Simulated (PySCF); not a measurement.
Calculation: PBE-D3(BJ)/def2-TZVP // r2SCAN-D4/def2-SVP run with PySCF 2.14.0. Isolated molecules, 0 K electronic values unless said otherwise. One relaxed conformer stands for a flexible species; it need not be the lowest. 

Reference species: [Hf(F)2(OCH3)2] (neutral, multiplicity 1).

| Quantity | Result |
|---|---|
| HOMO–LUMO gap | 5.90 eV |
| coordination number | 4 |
| HOMO | -6.85 eV |

After one change: the HOMO–LUMO gap rises by 2.55 eV; the coordination number stays essentially unchanged; the HOMO decreases by 3.25 eV.

Question: Which change was made? The new species is one of these.
A. [Hf(F)4]
B. [Hf(F)(OCH3)3]
C. [Hf(F)3(OCH3)]

Answer: A, [Hf(F)4]
